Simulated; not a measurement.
All-electron atom: Fr I in [Rn] 7s1. Calculated with a radial shooting solver on a logarithmic mesh with Libxc functionals: scalar-relativistic Kohn-Sham, LDA (Slater exchange, VWN5 correlation), spin-polarised, spherical densities, point nucleus; open shells are filled with parallel spins first (spin-orbit coupling, left out, can overturn this in heavy ions); hard spherical wall at 12 bohr.

Normalised radial functions P(r) = r R(r), r in bohr:

```
   r/bohr * 6s down, o 6p down, + 7p up (the largest magnitude, 0.853, reaches the edge; | marks zero, & curves that meet)
 0.001738                             & *
 0.002393                             &  *
  0.00327                             &  *
 0.004467                             &  *
 0.006151                             +o *
 0.008404                             +o *
  0.01157                             |+&
  0.01581                             *+ o
  0.02177                           * |+  o
  0.02975                         *   |+  o
  0.04096                        *    |+  o
  0.05596                          *  +o
  0.07707                           o+| *
   0.1053                        o  + |      *
    0.145                         o  +|    *
   0.1981                         *   |+o
   0.2706                   *         | +     o
   0.3727                          *  |+   o
   0.5091                      o    + |           *
   0.7011                 o       +   |            *
   0.9578                       *  o +|
    1.319    *                        |    +         o
    1.802  *                          |     +                 o
    2.482             *               |  +                 o
     3.39                       *+    |           o
    4.669                 +          *|   o
    6.378              +              *o
    8.784                   +         &
       12                             &
```

6s down: eigenvalue -28.542 eV, 5 radial nodes at r = 0.0170, 0.0690, 0.177, 0.394, 0.880 bohr, <r> = 1.76 bohr, 90 % of the charge inside 2.52 bohr. 6p down: eigenvalue -12.155 eV, 4 radial nodes at r = 0.0641, 0.183, 0.428, 1.01 bohr, <r> = 2.25 bohr, 90 % of the charge inside 3.31 bohr. 7p up (empty): eigenvalue -0.390 eV, 5 radial nodes at r = 0.0641, 0.183, 0.426, 0.992, 2.80 bohr, <r> = 6.46 bohr, 90 % of the charge inside 8.90 bohr.

Timing: the run behind this took 0.37 s of wall time on one thread (processor not recorded).
